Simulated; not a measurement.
Born–Oppenheimer molecular dynamics of C$_{3}$H$_{7}$BOS (13 atoms, charge 0, multiplicity 1). It starts from a relaxed structure.

These are results of RKS B3LYP/def2-SVP, not measurements.

```yaml
ensemble: NVE (velocity Verlet)
time_step: 0.5 fs
steps_asked: 150
starting_velocities_drawn_for: 1000 K
seed: 813995
```

First frame:

```xyz
13
Properties=species:S:1:pos:R:3
C -0.634 -2.501 -0.289
C -0.065 -1.321 -0.040
O -0.705 -0.144 -0.301
B -0.203 1.111 -0.075
C 1.224 1.393 0.535
S -1.273 2.514 -0.520
H -1.639 -2.566 -0.713
H -0.092 -3.422 -0.068
H 0.941 -1.232 0.385
H 2.017 0.957 -0.099
H 1.437 2.466 0.644
H 1.327 0.928 1.532
H -2.316 1.782 -0.975
```

Task: How far do the bonds stretch over the last three quarters of this one trajectory? (Pairs bonded in most of those frames.)

Result: 
```json
{"bond": "C1–C2", "mean (Å)": "1.340", "spread (Å)": "0.028", "shortest": "1.28", "longest": "1.38"}
{"bond": "C1–H7", "mean (Å)": "1.098", "spread (Å)": "0.013", "shortest": "1.07", "longest": "1.12"}
{"bond": "C1–H8", "mean (Å)": "1.098", "spread (Å)": "0.006", "shortest": "1.08", "longest": "1.11"}
{"bond": "C2–O3", "mean (Å)": "1.370", "spread (Å)": "0.027", "shortest": "1.32", "longest": "1.41"}
{"bond": "C2–H9", "mean (Å)": "1.112", "spread (Å)": "0.095", "shortest": "0.98", "longest": "1.24"}
{"bond": "O3–B4", "mean (Å)": "1.378", "spread (Å)": "0.048", "shortest": "1.31", "longest": "1.47"}
{"bond": "B4–C5", "mean (Å)": "1.587", "spread (Å)": "0.039", "shortest": "1.51", "longest": "1.67"}
{"bond": "B4–S6", "mean (Å)": "1.844", "spread (Å)": "0.072", "shortest": "1.75", "longest": "1.98"}
{"bond": "C5–H10", "mean (Å)": "1.107", "spread (Å)": "0.020", "shortest": "1.07", "longest": "1.14"}
{"bond": "C5–H11", "mean (Å)": "1.102", "spread (Å)": "0.014", "shortest": "1.08", "longest": "1.12"}
{"bond": "C5–H12", "mean (Å)": "1.108", "spread (Å)": "0.021", "shortest": "1.08", "longest": "1.15"}
{"bond": "S6–H13", "mean (Å)": "1.355", "spread (Å)": "0.023", "shortest": "1.32", "longest": "1.39"}
```

Mean temperature of the second half: 497 K. The conserved energy stayed within 0.7 meV per atom of its start (net change 0.091 meV per atom), so the integration is sound. Over the second half the temperature averaged 0.50 of the 1000 K drawn at the start: a run that starts near a minimum puts about half its kinetic energy into the potential. A run of 0.075 ps of so small a system gives no equilibrium averages.

The run took 11 min on 2 threads of Arm Neoverse N1, on a shared host, peak memory 0.26 GiB.
